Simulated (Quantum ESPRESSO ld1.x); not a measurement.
Hf2+, 70 electrons, occupied as [Xe] 4f14 5d2 (the NIST ground configuration).

All-electron calculation, Dirac Kohn-Sham, PW91, spin-unpolarised, spherical densities, point nucleus; open shells are shared between the two j in proportion to 2j + 1; speed of light set to 685.18 atomic units (5 times the physical value, a model run). Program: ld1.x of Quantum ESPRESSO 7.5.

Energy parts (Ry):
part                     energy
total                 -28705.21
kinetic                28805.53
electron-nucleus      -68380.33
Hartree                11459.18
exchange-correlation    -589.60

Orbitals (lengths in bohr, moments of r in powers of bohr; r(max) is where P^2 peaks; r(90%) holds 90 % of the orbital's charge):
orbital  occ.  eigenvalue (Ry)  r(90%)   r(max)       <r^4>  small-component weight
1s1/2       2       -4438.8200  0.0373  0.01388   8.741e-07                2.73e-03
2s1/2       2        -726.8596   0.136  0.07583   0.0001430                5.98e-04
2p1/2       2        -695.8112   0.121  0.05882  0.00009009                6.01e-04
2p3/2       4        -692.8759   0.122  0.05907  0.00009122                5.99e-04
3s1/2       2        -165.0336   0.330   0.2090    0.005059                1.96e-04
3p1/2       2        -150.7606   0.322   0.1971    0.004533                1.94e-04
3p3/2       4        -150.1396   0.323   0.1976    0.004575                1.94e-04
3d3/2       4        -123.6113   0.295   0.1561    0.003143                1.90e-04
3d5/2       6        -123.4495   0.295   0.1563    0.003153                1.90e-04
4s1/2       2         -33.0995   0.727   0.4720      0.1215                6.26e-05
4p1/2       2         -27.2169   0.748   0.4736      0.1357                5.92e-05
4p3/2       4         -27.0776   0.750   0.4747      0.1370                5.90e-05
4d3/2       4         -16.4396   0.806   0.4730      0.1815                5.16e-05
4d5/2       6         -16.4088   0.806   0.4734      0.1821                5.15e-05
5s1/2       2          -5.1784    1.78    1.104       4.393                1.27e-05
5p1/2       2          -3.5586    2.03    1.200       7.285                1.01e-05
5p3/2       4          -3.5404    2.03    1.203       7.369                1.00e-05
4f5/2       6          -2.7731    1.10   0.4474      0.7536                3.51e-05
4f7/2       8          -2.7675    1.10   0.4476      0.7562                3.51e-05
5d3/2     0.8          -1.2733    3.22    1.611       46.06                4.45e-06
5d5/2     1.2          -1.2716    3.23    1.612       46.27                4.44e-06

The highest occupied level is 5d5/2 at -17.300 eV. The density falls to 0.001 e/bohr^3 at r = 3.68 bohr.

Timing: the run behind this took 0.75 s (wall time) on one thread (processor not recorded).
